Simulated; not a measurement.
Results of a calculation; reference values are marked as such.
Rn V, configuration [Xe] 4f14 5d8 6s2 6p2 7s2 (not the ground configuration). Level of theory: Dirac Kohn-Sham, LDA (Slater exchange, Perdew-Wang correlation), spin-unpolarised, spherical densities, point nucleus; open shells fill j = l - 1/2 first (a radial shooting solver on a logarithmic mesh with Libxc functionals).

Normalised radial functions P(r) = r R(r) (large component), r in bohr:

```
   r/bohr * 5p1/2, o 5p3/2, + 5d5/2 (the largest magnitude, 1.33, reaches the edge; | marks zero, & curves that meet)
 0.001473                             &
 0.002013                             &*
 0.002728                             &*
 0.003726                             &*
 0.005091                             +o*
 0.006955                             +o *
 0.009426                             + o *
  0.01288                             +  o *
  0.01759                             |+   o*
  0.02384                             |+    o*
  0.03257                             | +    &
   0.0445                             |   +*o
  0.06031                            *| o   +
  0.08239                      *  o   |       +
   0.1126                  *o         |       +
   0.1538                     o  *    |  +
   0.2084                        +    |  o    *
   0.2847                 +           |             o*
   0.3889                    +        |    *    o
   0.5271              *     o        |   +
   0.7201  *  o                       |                  +
   0.9838      o *                    |                      +
    1.333                 o  *        |               +
    1.822                          o* |      +
    2.488                             & +
      3.4                             &
    4.607                             &
    6.294                             &
    8.599                             &
```

5p1/2: eigenvalue -216.27 eV, 3 radial nodes at r = 0.0587, 0.174, 0.421 bohr, <r> = 0.803 bohr, 90 % of the charge inside 1.15 bohr. 5p3/2: eigenvalue -182.40 eV, 3 radial nodes at r = 0.0679, 0.193, 0.462 bohr, <r> = 0.883 bohr, 90 % of the charge inside 1.26 bohr. 5d5/2: eigenvalue -105.52 eV, 2 radial nodes at r = 0.174, 0.485 bohr, <r> = 1.05 bohr, 90 % of the charge inside 1.53 bohr.

Time and hardware: the calculation behind this took 0.22 s on one thread (processor not recorded).
